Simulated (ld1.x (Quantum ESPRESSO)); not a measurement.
Building the ultrasoft potential for Tb (Z = 65) (PBE, scalar-relativistic).

* Element: terbium
* Generator: ld1.x (Quantum ESPRESSO) 7.5
* Type: ultrasoft
* Functional: PBE
* Relativity: scalar-relativistic
* Frozen core: [Xe]
* Valence charge: 11
* Reference configuration: 4f9 5d0 6s2 6p0
* Partial waves: 6s (bound): rcut 2.10, rcutus 2.70 bohr; 6s channel at 0.2 Ry: rcut 2.10, rcutus 2.70 bohr; 6p (bound, empty): rcut 2.85, rcutus 3.60 bohr; 6p channel at 1.05 Ry: rcut 2.85, rcutus 3.60 bohr; 5d (bound, empty): rcut 3.80, rcutus 4.05 bohr; 5d channel at 3.2 Ry: rcut 3.80, rcutus 4.05 bohr; 4f (bound): rcut 0.90, rcutus 1.20 bohr; 4f channel at 2.3 Ry: rcut 0.90, rcutus 1.20 bohr
* Local potential: all-electron potential smoothed inside 1.00 bohr (lloc = -2)
* Core correction: a·sin(br)/r model core inside 0.70 bohr
* Augmentation charge: built from norm-conserving waves at rcut, not smoothed further

All-electron outer shells of the reference configuration (PBE, scalar-relativistic, ld1.x):

```tsv
shell	level (eV)	outermost node (bohr)	outermost maximum (bohr)
5s	-47.48	0.64	1.18
5p	-24.83	0.69	1.35
6s	-3.70	1.60	3.54
4f	-3.03	–	0.56
5d	-1.30	0.78	2.12
6p	-1.17	1.96	4.83
```

Question: Is a potential produced?

Answer: No. ld1.x (Quantum ESPRESSO) 7.5 stopped with "chargeps: negative rho": the pseudo-density turned negative during the self-consistent test, most likely because a state had been found with a wrong node count and its wave set to zero before. Before that it printed "Warning: n=1, l=0 expected 0 nodes, found 1".

Run time: the calculation behind this lasted 1.1 s of wall time on one thread (processor not recorded).
